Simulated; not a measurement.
Program: an electronic-structure code. Geometries: PBE0-D4/def2-TZVP. ΔE: electronic, gas phase. CBS: MP2 limit from def2 TZ/QZ plus the TZ coupled-cluster correction, frozen cores. DFT in def2-TZVPP. For Ge outer-core shells are correlated without core-valence functions, which leaves a few kJ/mol of doubt a bond. Scalar relativity is left out up to krypton. Each species was taken in one conformer, which may not be the lowest.

`NC[SiH3]` + `B[N]([GeH3])C=C` → `BN([SiH3])C=C` + `N[CH2][GeH3]`  (redistribution)

Problem. Is it downhill or uphill in electronic energy at CCSD(T)/CBS, and by how much? (Best estimate.)

Solution. Computed: Downhill: ΔE = -24.4 kJ/mol.

Problem. What do these levels give: PBE-D4, r2SCAN-D4, ωB97X-V, ωB97M-V, PBE0, MP2/def2-TZVPP, SCS-MP2/def2-TZVPP, CCSD/def2-TZVPP, CCSD(T)/def2-TZVPP, SCS-MP2/def2-QZVPP, MP2/CBS(def2), CCSD/CBS(def2)? (Best estimate.)

Solution. The program gave: PBE-D4 -21.1, r2SCAN-D4 -23.2, ωB97X-V -22.9, ωB97M-V -24.2, PBE0 -23.0, MP2/def2-TZVPP -23.6, SCS-MP2/def2-TZVPP -23.3, CCSD/def2-TZVPP -23.7, CCSD(T)/def2-TZVPP -22.8, SCS-MP2/def2-QZVPP -24.2, MP2/CBS(def2) -25.3, CCSD/CBS(def2) -25.4 kJ/mol.

Largest T1 diagnostic among the species: 0.013.

Wall times of runs on species here: PBE0-D4/def2-TZVP vibrational analysis (3 runs), 81 s to 2 min each. They ran on 2 threads of various AMD EPYC, Arm Neoverse and Intel Xeon processors, plus one NVIDIA H100 GPU for one of the runs. Shared hosts and GPUs; development build.
